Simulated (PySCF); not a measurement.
These are PBE-D3(BJ)/def2-TZVP // CAM-B3LYP-D3(BJ)/def2-TZVP (PySCF) values and carry that method's errors. All species are isolated molecules in the gas phase. One relaxed conformer stands for a flexible species; it need not be the lowest. Delta-SCF ions had no search for a lower state. 

Reference species (SMILES): `[H]/B=C/N=C` (neutral, multiplicity 1).

- vertical ionisation energy (Delta-SCF) = 8.65 eV
- S1 oscillator strength = 0.000

Changed species: `BC#CN`.

### Question
Predict the effect on the vertical ionisation energy (Delta-SCF) and S1 oscillator strength.

### Answer
the vertical ionisation energy (Delta-SCF) goes up by 0.59 eV, to 9.24 eV; the S1 oscillator strength is nearly the same.
